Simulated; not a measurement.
Program: an electronic-structure code. Geometries: PBE0-D4/def2-TZVP. ΔE: electronic, gas phase. CBS: MP2 limit from def2 TZ/QZ plus the TZ coupled-cluster correction, frozen cores. This one scheme is used for every species. DFT in def2-TZVPP. B3LYP here is the variant with VWN-RPA as its local correlation; programs differ in this. Each species was taken in one conformer, which may not be the lowest.

Reaction (cleavage of the Si–B bond): `CB([SiH3])Cl` + `O[Si]O` → `O[Si]O[SiH3]` + `CBCl`

`CB([SiH3])Cl`:

Cartesian coordinates in Å:
```
C -0.349 1.392 -0.695
B -0.652 -0.011 -0.101
Si 0.742 -1.257 0.680
Cl -2.309 -0.599 -0.070
H 0.521 1.360 -1.359
H -0.044 2.045 0.135
H -1.188 1.861 -1.210
H 0.338 -1.706 2.041
H 2.086 -0.622 0.768
H 0.854 -2.462 -0.189
```

`O[Si]O`:

Cartesian coordinates in Å:
```
O 0.790 -1.241 -0.162
Si -0.687 -0.665 0.265
O -0.412 0.962 0.062
H 1.461 -0.599 -0.419
H -1.152 1.543 0.254
```

`O[Si]O[SiH3]`:

Cartesian coordinates in Å:
```
O 1.333 2.443 -0.036
Si 1.624 0.850 0.244
O 0.122 0.200 -0.004
Si -0.691 -1.232 0.015
H 0.438 2.709 -0.272
H -1.782 -1.150 1.017
H 0.225 -2.348 0.368
H -1.268 -1.472 -1.331
```

`CBCl`:

```xyz
7

C     0.569   -0.215   -0.386
B    -0.603    0.339    0.461
Cl   -2.015   -0.629    0.822
H     0.453   -1.250   -0.708
H     1.506   -0.113    0.174
H     0.699    0.421   -1.271
H    -0.608    1.447    0.907
```

Task: Is it downhill or uphill in electronic energy at CCSD(T)/CBS, and by how much? (An estimate is asked.)

Result: Computed: Downhill: ΔE = -27.7 kcal/mol.

Task: What do these levels give: revPBE-D4, r2SCAN-D4, B97M-V, B3LYP-D4, ωB97X-V, r2SCANh, RPA@PBE/def2-TZVPP, HF/def2-SVP, MP2/def2-TZVPP, SCS-MP2/def2-TZVPP, CCSD/def2-TZVPP, HF/CBS(def2)? (Best estimate.)

Result: The calculation gave: revPBE-D4 -22.4, r2SCAN-D4 -26.5, B97M-V -27.0, B3LYP-D4 -28.2, ωB97X-V -27.4, r2SCANh -27.0, RPA@PBE/def2-TZVPP -28.0, HF/def2-SVP -32.8, MP2/def2-TZVPP -29.6, SCS-MP2/def2-TZVPP -30.7, CCSD/def2-TZVPP -28.9, HF/CBS(def2) -35.4 kcal/mol.

Task: What do rigid-rotor, harmonic-oscillator terms from PBE0-D4/def2-TZVP frequencies (298.15 K, 1 bar) make of the CCSD(T)/CBS value? (Estimate.)

Result: the program gave: ΔZPE = -0.2 kcal/mol, ΔH = -28.0 kcal/mol, ΔS = -4 J/(mol·K), ΔG = -27.7 kcal/mol. Modes under 50 cm⁻¹ make the entropy rough.

Largest T1 diagnostic among the species: 0.015.

From BLYP to BHLYP (50 % exact exchange), in def2-TZVPP and without D4, ΔE moves by −3.9 kcal/mol. Leaving LDA and LC-ωPBE aside and taking each functional with its dispersion term where it has one, the values, not all of them listed here, spread over 8.6 kcal/mol, from BHLYP-D4 to revPBE-D4.

Wall-clock times of runs on species here (5 to 10 atoms): revPBE-D4/def2-TZVPP single point (4 runs), 0.6 to 4.1 s each on 2 threads; PBE-D4/def2-TZVPP single point (4 runs), 0.65 to 4.9 s each on 2 threads; LC-wPBE/def2-TZVPP single point, 3 s on 2 threads; r2SCAN-D4/def2-TZVPP single point (4 runs), 1.2 to 8 s each on 2 threads; CCSD(T)/def2-TZVPP single point (4 runs), 3 s to 2.1 min each on 2 threads, plus one NVIDIA H100 GPU for one of the runs; PBE0-D4/def2-TZVP vibrational analysis (4 runs), 16 s to 7.9 min each on 2 threads. The processor was AMD EPYC 7R13 (where recorded). Some hosts and some GPUs were shared, and the program was a development build.
